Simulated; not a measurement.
Reactions of C2H10Al2Si, SMILES `C[CH2][AlH][AlH][SiH3]`.

Gas-phase electronic energies from the program, PBE0-D4/def2-TZVP geometries. CBS: MP2 limit from def2 TZ/QZ plus the TZ coupled-cluster correction, frozen cores. This one scheme is used for every species, atoms too. Functionals use def2-TZVPP. No spin–orbit coupling; open shells (•) take unrestricted orbitals. Spin–orbit coupling would lower the free atoms: a little for Al, C, Si. def2 core potentials past Kr. For Te outer-core shells are correlated without core-valence functions, so the limit isn't a true one: a few kJ/mol of doubt a bond, and 10 to 20 or more in all where bonds break to atoms. Each species was taken in one conformer, which may not be the lowest.

```
                                                                                    reaction  CCSD(T)/CBS(def2) (kJ/mol)
                                       `C[CH2][AlH][AlH][SiH3]` → 2 Al• + 2 C• + 10 H• + Si•                        4706
                                  `C[CH2][AlH][AlH][SiH3]` + H₂ → `C[CH2][AlH][AlH2]` + SiH₄                          -8
                      `C[CH2][AlH][AlH][SiH3]` + `C=N` → `C=[N][AlH][SiH3]` + `C[CH2][AlH2]`                           ?
                       `C[CH2][AlH][AlH][SiH3]` + H₂Te → `C[CH2][AlH][TeH]` + `[AlH2][SiH3]`                        -126
                  `C[CH2][AlH][AlH][SiH3]` + `CC(N)O` → `CC(O)N[SiH3]` + `C[CH2][AlH][AlH2]`                         -32
                                   `C[CH2][AlH][AlH][SiH3]` → `C[CH2][AlH][AlH2]` + `[SiH2]`                           ?
        `C[CH2][AlH][AlH][SiH3]` + `OB(O)[SiH3]` → `OB([SiH3])O[SiH3]` + `C[CH2][AlH][AlH2]`                         -88
                         `C[CH2][AlH][AlH][SiH3]` + H₂S → `C[CH2][AlH][SH]` + `[AlH2][SiH3]`                        -118
                             `C[CH2][AlH][AlH][SiH3]` + H₂ → `C[CH2][AlH2]` + `[AlH2][SiH3]`                           ?
`C[CH2][AlH][AlH][SiH3]` + `C=C[Si](N)(O)Cl` → `C=C[Si](N)(Cl)O[SiH3]` + `C[CH2][AlH][AlH2]`                         -96
```

Problem. Fill in the missing values. (An estimate is asked.)

Solution. The calculation gave: `C[CH2][AlH][AlH][SiH3]` + `C=N` → `C=[N][AlH][SiH3]` + `C[CH2][AlH2]`: -74.3 kJ/mol; `C[CH2][AlH][AlH][SiH3]` → `C[CH2][AlH][AlH2]` + `[SiH2]`: +248.2 kJ/mol; `C[CH2][AlH][AlH][SiH3]` + H₂ → `C[CH2][AlH2]` + `[AlH2][SiH3]`: -6.8 kJ/mol.

Largest T1 diagnostic: 0.018, for Al•.

Wall times of runs on species here (2 to 15 atoms): PBE0-D4/def2-TZVPP single point (19 runs), 0.05 to 8.5 s each on 2 to 4 threads, plus one NVIDIA H100 GPU for 2 of the runs; PBE0-D4/def2-TZVP relaxation (19 runs), 0.15 s to 3.9 min each on 2 to 4 threads, plus one NVIDIA H100 GPU for 2 of the runs; CCSD(T)/def2-TZVPP single point (19 runs), 0.1 s to 11 min each on 2 to 4 threads, plus one NVIDIA H100 GPU for 2 of the runs; PBE0-D4/def2-TZVP vibrational analysis (13 runs), 0.15 s to 6.4 min each on 2 threads. They ran on various AMD EPYC, Arm Neoverse and Intel Xeon processors (where recorded). Some hosts and some GPUs were shared, and the program was a development build.
